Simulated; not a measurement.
Reactions of CH6F2Si2, SMILES `FC[SiH](F)[SiH3]`.

Program: an electronic-structure code. Geometries: PBE0-D4/def2-TZVP. ΔE: electronic, gas phase. CCSD(T)/CBS is the MP2 limit (def2-TZVPP, def2-QZVPP) plus CCSD(T) − MP2 in def2-TZVPP, frozen cores. This one scheme is used for every species. Functionals use def2-TZVPP. B3LYP here is the variant with VWN-RPA as its local correlation; programs differ in this. For Ge outer-core shells are correlated without core-valence functions, which leaves a few kJ/mol of doubt a bond. Scalar relativity is left out up to krypton. Each species was taken in one conformer, which may not be the lowest.

```json
{"reaction": "`FC[SiH](F)[SiH3]` + `NBF` → `FBN[SiH3]` + `FC[SiH2]F`", "CCSD(T)/CBS(def2) (kcal/mol)": "-11.5"}
{"reaction": "`FC[SiH](F)[SiH3]` → `[CH]F` + `F[SiH2][SiH3]`", "CCSD(T)/CBS(def2) (kcal/mol)": "91.1"}
{"reaction": "`FC[SiH](F)[SiH3]` → `F[SiH2]C(F)[SiH3]`", "CCSD(T)/CBS(def2) (kcal/mol)": "?"}
{"reaction": "`FC[SiH](F)[SiH3]` + `[SiH3][NH][GeH3]` → `[SiH3][N]([SiH3])[GeH3]` + `FC[SiH2]F`", "CCSD(T)/CBS(def2) (kcal/mol)": "-16.0"}
{"reaction": "`FC[SiH](F)[SiH3]` → `FC[SiH2]F` + `[SiH2]`", "CCSD(T)/CBS(def2) (kcal/mol)": "?"}
{"reaction": "`FC[SiH](F)[SiH3]` + H₂ → `F[SiH2][SiH3]` + `CF`", "CCSD(T)/CBS(def2) (kcal/mol)": "-8.9"}
{"reaction": "`FC[SiH](F)[SiH3]` + H₂S → `FC[SiH](F)S` + SiH₄", "CCSD(T)/CBS(def2) (kcal/mol)": "?"}
{"reaction": "`FC[SiH](F)[SiH3]` + HCl → `FC[SiH](F)Cl` + SiH₄", "CCSD(T)/CBS(def2) (kcal/mol)": "-27.6"}
{"reaction": "`FC[SiH](F)[SiH3]` + `CC1C=CCC1` → `C[SiH]([SiH3])CF` + `FC1C=CCC1`", "CCSD(T)/CBS(def2) (kcal/mol)": "36.6"}
```

Problem. Fill in the missing values. (Estimate.)

Solution. The program gave: `FC[SiH](F)[SiH3]` → `F[SiH2]C(F)[SiH3]`: +1.5 kcal/mol; `FC[SiH](F)[SiH3]` → `FC[SiH2]F` + `[SiH2]`: +55.0 kcal/mol; `FC[SiH](F)[SiH3]` + H₂S → `FC[SiH](F)S` + SiH₄: -18.4 kcal/mol.

Largest T1 diagnostic: 0.018, for `[CH]F`.

Wall-clock times of runs on species here (2 to 16 atoms): PBE0-D4/def2-TZVPP single point (20 runs), 0.05 to 7.5 s each on 2 to 4 threads, plus one NVIDIA H100 GPU for one of the runs; PBE0-D4/def2-TZVP vibrational analysis (17 runs), 0.15 s to 7.9 min each on 2 to 4 threads, plus one NVIDIA H100 GPU for one of the runs. They ran on various AMD EPYC, Arm Neoverse and Intel Xeon processors (where recorded). Some hosts and some GPUs were shared, so the times are rough. The program was a development build.
